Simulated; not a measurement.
`[SiH3][GaH][CH]=S` + H₂O → `[OH][GaH][CH]=S` + SiH₄ at 600 K and 1 bar (formal hydrolysis of a Ga–Si bond).

Program: an electronic-structure code. Geometries: PBE0-D4/def2-TZVP. ΔE: electronic, gas phase. CCSD(T)/CBS is the MP2 limit (def2-TZVPP, def2-QZVPP) plus CCSD(T) − MP2 in def2-TZVPP, frozen cores. This one scheme is used for every species. For Ga outer-core shells are correlated without core-valence functions, which leaves a few kJ/mol of doubt a bond. Scalar relativity is left out up to krypton. One conformer a species, not always the lowest. Close contacts that the SMILES don't draw, and that count in the energies: S···Ga 2.59 Å in `[SiH3][GaH][CH]=S`.

```csv
species,CCSD(T)/CBS energy (Eh),H − E (kJ/mol),S (J/(mol·K))
`[SiH3][GaH][CH]=S`,-2651.80881,185.8,459.7
H₂O,-76.37941,76.8,212.8
`[OH][GaH][CH]=S`,-2436.73779,145.9,416.2
SiH₄,-291.46306,108.7,242.3
```

H − E and S are ideal-gas, rigid-rotor, harmonic terms from PBE0-D4/def2-TZVP, for one conformer and one mirror image of each species. 1 Eh = 2625.50 kJ/mol, R = 8.31446 J/(mol·K).

By hand: ΔE, ΔH, ΔS and ΔG.

ΔE = (-2436.73779) + (-291.46306) − (-2651.80881) − (-76.37941) = -0.01263 Eh = -33.2 kJ/mol. Δ(H − E) = 145.9 + 108.7 − 185.8 − 76.8 = -8.0, so ΔH = -41.2 kJ/mol. ΔS = 416.2 + 242.3 − 459.7 − 212.8 = -14.0 J/(mol·K). ΔG = -41.2 − 600 × (-14.0)/1000 = -32.8 kJ/mol.

By hand: the equilibrium constant, and the temperature at which ΔG would vanish if ΔH and ΔS stayed fixed.

log₁₀ K = −ΔG/(RT ln 10) = 2.9. ΔG = 0 at ΔH/ΔS = 2943 K, far beyond where these terms or the molecules hold.

The number of gas molecules stays the same, so ΔS is small and ΔH decides. A doubt of 5 kJ/mol in ΔE shifts log₁₀ K by 0.4 here. Other conformers and mirror images would add mixing entropy, several J/(mol·K) or more a flexible species. Modes under 60 cm⁻¹, often nearly free rotors, make the harmonic entropy too high. These are equilibria of isolated gas molecules and say nothing of rates. Largest T1 diagnostic: 0.018 (customary marks: 0.02 for closed shells, 0.045 for open ones).

Wall-clock times of runs on species here (3 to 9 atoms): PBE0-D4/def2-TZVPP single point (4 runs), 0.2 to 3.7 s each on 2 to 4 threads; CCSD(T)/def2-QZVPP single point (2 runs), 1.4 to 12 s each on 2 threads; MP2/def2-QZVPP single point (2 runs), 24 to 26 s each on 2 to 4 threads; PBE0-D4/def2-TZVP relaxation (4 runs), 0.8 to 69 s each on 2 to 4 threads; CCSD(T)/def2-TZVPP single point (4 runs), 0.3 to 82 s each on 2 to 4 threads; PBE0-D4/def2-TZVP vibrational analysis (4 runs), 0.8 s to 2.1 min each on 2 to 4 threads. They ran on Intel Xeon Platinum 8259CL or Intel Xeon Platinum 8488C (where recorded). Some hosts were shared with other jobs. The program was a development build.
